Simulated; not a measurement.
The numbers below are computed, except where a source is named.
Removal energies from the radon ion Rn7+, [Xe] 4f14 5d10 6s1, by Delta-SCF beside the eigenvalue of the level emptied. Level of theory: scalar-relativistic Kohn-Sham, BLYP, spin-polarised, spherical densities, finite nucleus; Fermi nuclear charge, rms radius of each element as measured or else 0.836 A^(1/3) + 0.57 fm (a radial shooting solver on a logarithmic mesh with Libxc functionals). Open shells are filled with parallel spins first.

| removed from | final configuration | Delta-SCF (eV) | -eigenvalue (eV) |
|---|---|---|---|
| 6s | [Xe] 4f14 5d10 | 105.61 | 99.082 |
| 5d | [Xe] 4f14 5d9 6s1 | 140.04 | 130.30 |
| 5p | [Kr] 4d10 4f14 5s2 5p5 5d10 6s1 | 224.12 | 213.14 |
| 5s | [Kr] 4d10 4f14 5s1 5p6 5d10 6s1 | 299.15 | 287.26 |

Run times: 5 timed runs behind this took 0.29 to 0.32 s of wall time each (median 0.3 s), on one thread (processor not recorded).
